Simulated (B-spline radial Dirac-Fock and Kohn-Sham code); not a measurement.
**Radiative decay of the M3 hole in U**

System: the free uranium atom, configuration 1s2 2s2 2p6 3s2 3p6 3d10 4s2 4p6 4d10 4f14 5s2 5p6 5d10 5f4 6s2 6p6 7s2 (not the ground configuration).

Input file task.json (cfg lists n, l and occupation; rrms is the nuclear radius in fm):

```json
{"items": [{
  "Z": 92,
  "q": 0,
  "cfg": [[1, 0, 2], [2, 0, 2], [2, 1, 6], [3, 0, 2], [3, 1, 6], [3, 2, 10], [4, 0, 2], [4, 1, 6], [4, 2, 10], [4, 3, 14], [5, 0, 2], [5, 1, 6], [5, 2, 10], [5, 3, 4], [6, 0, 2], [6, 1, 6], [7, 0, 2]],
  "A": 238,
  "rrms": 5.8571,
  "do": ["binding", "quiet", "decay"],
  "holes": ["K", "L1", "L2", "L3", "M1", "M2", "M3", "M4", "M5", "N1", "N2", "N3", "N4", "N5", "N6", "N7"]
}]}
```

Launch: `python xray_run.py task.json out`

Calculated with a B-spline atomic structure program, using independent-particle rates on relativistic LDA orbitals of the hole state (multipoles up to L = 3, Coulomb Auger matrix elements, transition energies from Dirac-Fock).

```tsv
line	multipole	energy (eV)	rate (s⁻¹)	share (%)
M3-M4	E1	580.0	2.45e+11	0.116
M3-M5	E1	756.0	5.21e+12	2.46
M3-N1	E1	2861.1	3.24e+13	15.3
M3-N2	E2	3027.5	1.10e+11	0.0519
M3-N3	E2	3258.6	9.26e+10	0.0437
M3-N4	E1	3524.7	1.56e+13	7.36
Mγ (M3-N5)	E1	3567.2	1.17e+14	55.3
M3-N6	E2	3918.9	2.82e+11	0.133
M3-N7	E2	3929.5	1.68e+12	0.791
M3-O1	E1	3982.3	8.22e+12	3.88
M3-O4	E1	4202.9	3.34e+12	1.58
M3-O5	E1	4210.9	2.56e+13	12.1
M3-P1	E1	4258.5	1.65e+12	0.780
M3-Q1	E1	4305.9	2.23e+11	0.105
```

The listed lines hold 100.0 % of the radiative rate. The radiative width is 0.139 eV in the length form and 0.139 eV in the velocity form; the two differ because the transition energies are not eigenvalue differences of the potential that gave the orbitals.
